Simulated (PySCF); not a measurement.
Finite-field polarisability of Zn⁺ (zinc, charge +1)

[Ar] 3d10 4s1, 2S determinant. Calculation: PySCF 2.14, in def2-TZVPPD; the non-relativistic Hamiltonian (point nucleus). Frozen: [Ar]. Energy changes in a uniform field (μhartree):

| axis | F (au) | HF | MP2 | CCSD | CCSD(T) |
| --- | --- | --- | --- | --- | --- |
| x | 0.0028 | -99.214 | -80.548 | -85.075 | -84.238 |
| x | 0.0056 | -396.746 | -322.222 | -340.270 | -336.925 |

Problem. Derive α along x at CCSD(T) from the two fields.

Solution. With ΔE = −αF²/2 − γF⁴/24, α = −(16 ΔE(F) − ΔE(2F))/(6F²) = 21.49 bohr³.

Problem. And the mean polarisability at each level?

Solution. HF 25.31, MP2 20.55, CCSD 21.70, CCSD(T) 21.49 bohr³.
